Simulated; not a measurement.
`C=[N][AlH][NH2]` + `O=C(O)O[SiH3]` → `[NH2][AlH][C](=O)O[SiH3]` + `C=NO`  (formal exchange of groups at the Al–N bond)

Computed with an electronic-structure code on PBE0-D4/def2-TZVP structures; ΔE is electronic, products minus reactants. CBS: MP2 limit from def2 TZ/QZ plus the TZ coupled-cluster correction, frozen cores. This one scheme is used for every species. DFT in def2-TZVPP. B3LYP here is the variant with VWN-RPA as its local correlation; programs differ in this. Each species was taken in one conformer, which may not be the lowest.

`C=[N][AlH][NH2]`:

Cartesian coordinates in Å:
```
C 1.208 -1.521 0.951
N 0.548 -0.523 0.621
Al -0.369 0.907 0.192
N -1.145 0.991 -1.393
H 2.289 -1.613 0.754
H 0.760 -2.389 1.464
H -0.489 2.093 1.221
H -1.115 0.278 -2.102
H -1.687 1.778 -1.708
```

`O=C(O)O[SiH3]`:

```xyz
9

O     1.434    0.471   -0.530
C     0.694    0.731    0.384
O     0.943    1.631    1.333
O    -0.482    0.164    0.588
Si   -0.974   -1.014   -0.523
H     1.808    2.008    1.132
H    -1.099   -0.419   -1.871
H    -2.296   -1.422    0.000
H    -0.028   -2.150   -0.512
```

`[NH2][AlH][C](=O)O[SiH3]`:

```xyz
12

N     1.464   -1.433    1.779
Al    1.420   -1.456    0.022
C     0.132   -0.162   -0.822
O    -0.041   -0.035   -2.012
O    -0.573    0.597    0.050
Si   -1.679    1.696   -0.621
H     2.045   -2.010    2.366
H     0.893   -0.820    2.339
H     2.322   -2.417   -0.840
H    -2.262    2.342    0.578
H    -0.988    2.705   -1.456
H    -2.733    0.991   -1.383
```

`C=NO`:

Z-matrix (Å, degrees):
```
C
N 1 1.263
H 1 1.089 2 122.7
H 1 1.083 2 116.5 3 180.0
O 2 1.378 1 112.0 3 0.0
H 5 0.961 2 103.2 1 180.0
```

```
             level  ΔE (kcal/mol)  difference from CCSD(T)/CBS
            PBE-D4           50.7                         -5.6
         r2SCAN-D4           56.8                          0.5
           PBE0-D4           56.4                          0.1
          B3LYP-D4           55.6                         -0.7
            B2PLYP           57.3                          1.0
               PBE           51.0                         -5.3
            r2SCAN           56.9                          0.6
             B3LYP           56.1                         -0.2
     HF/def2-TZVPP           68.1                         11.8
    MP2/def2-TZVPP           59.6                          3.3
   CCSD/def2-TZVPP           58.4                          2.1
     HF/def2-QZVPP           68.3                         12.0
    MP2/def2-QZVPP           59.7                          3.4
SCS-MP2/def2-QZVPP           58.7                          2.4
     MP2/CBS(def2)           59.6                          3.3
    CCSD/CBS(def2)           58.4                          2.1
       CCSD(T)/CBS           56.3                            0
```

Largest T1 diagnostic among the species: 0.016.

From PBE to PBE0 (25 % exact exchange), in def2-TZVPP and without D4, ΔE moves by +5.7 kcal/mol. In def2-TZVPP, CCSD(T) changes the Hartree–Fock value by −11.8 kcal/mol (the triples alone add −2.1 kcal/mol) and MP2 changes it by −8.5 kcal/mol.

CCSD(T)/CBS has its own doubt, a few kJ/mol and more with outer-core shells, so smaller differences from it don't rank the levels.

Wall times of runs on species here (6 to 12 atoms): PBE-D4/def2-TZVPP single point (4 runs), 0.65 to 3.5 s each on 2 to 4 threads; B3LYP-D4/def2-TZVPP single point (4 runs), 0.8 to 7.5 s each on 2 to 4 threads; r2SCAN-D4/def2-TZVPP single point (4 runs), 1.3 to 7 s each on 2 to 4 threads; PBE0-D4/def2-TZVP relaxation (4 runs), 5.5 to 40 s each on 2 to 4 threads; CCSD(T)/def2-QZVPP single point, 72 s on 4 threads; PBE0-D4/def2-TZVP vibrational analysis (3 runs), 16 s to 2.8 min each on 2 to 4 threads. The processor was Arm Neoverse V1. The hosts were shared, so the times are rough. The program was a development build.
